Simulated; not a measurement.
Reactions of `C[O][SnH3]`.

Program: an electronic-structure code. Geometries: PBE0-D4/def2-TZVP. ΔE: electronic, gas phase. CCSD(T)/CBS adds triple-zeta CCSD(T) − MP2 to the extrapolated MP2 energy (def2 sets, frozen cores). This one scheme is used for every species. Functionals use def2-TZVPP. B3LYP here is the variant with VWN-RPA as its local correlation; programs differ in this. No spin–orbit coupling; open shells (•) take unrestricted orbitals. Elements past krypton have def2 core potentials. For Sn outer-core shells are correlated without core-valence functions, which leaves a few kJ/mol of doubt a bond. One conformer a species, not always the lowest.

```tsv
reaction	CCSD/CBS(def2) (kJ/mol)	ωB97M-V (kJ/mol)	HF/CBS(def2) (kJ/mol)	B3LYP-D4 (kJ/mol)	CCSD(T)/CBS(def2) (kJ/mol)
`C[O][SnH3]` + `OCS` → `SC[O][SnH3]` + CH₃OH	-22	-23	-14	-24	-24
`C[O][SnH3]` → `[SnH4]` + `C=O`	123	115	93	111	124
`C[O][SnH3]` + `O=CO` → `O=C[O][SnH3]` + CH₃OH	-33	-33	-30	-31	-34
`C[O][SnH3]` → `C[O]`• + `[SnH3]`•	346	330	206	314	358
`C[O][SnH3]` + `F[C]1(S)[NH][AlH]1` → `CS[C]1(F)[NH][AlH]1` + `[OH][SnH3]`	-55	-56	-43	-51	-56
`C[O][SnH3]` → `[CH2]` (triplet) + `[OH][SnH3]`	367	381	240	376	378
`C[O][SnH3]` + `OCO` → `OC[O][SnH3]` + CH₃OH	7	8	6	7	7
`C[O][SnH3]` + `N[SiH2]BF` → `C[SiH](N)BF` + `[OH][SnH3]`	-100	-101	-86	-94	-101
`C[O][SnH3]` + `C[SiH2]N` → `C[SiH2][NH][SnH3]` + CH₃OH	7	9	14	11	6
`C[O][SnH3]` + `N=CS` → `N=C[S][SnH3]` + CH₃OH	-43	-41	-35	-42	-44
```

Largest T1 diagnostic: 0.019, for `C[O]`•.

Wall-clock times of runs on species here (3 to 13 atoms): PBE0-D4/def2-TZVPP single point (22 runs), 0.35 to 4.7 s each; B97M-V/def2-TZVPP single point (15 runs), 1.1 to 16 s each; PBE0-D4/def2-TZVP relaxation (22 runs), 2.4 to 71 s each; PBE0-D4/def2-TZVP vibrational analysis (15 runs), 1.9 s to 5.2 min each. They ran on 2 to 4 threads of various AMD EPYC, Arm Neoverse and Intel Xeon processors (where recorded). Some hosts were shared, so the times are rough. The program was a development build.
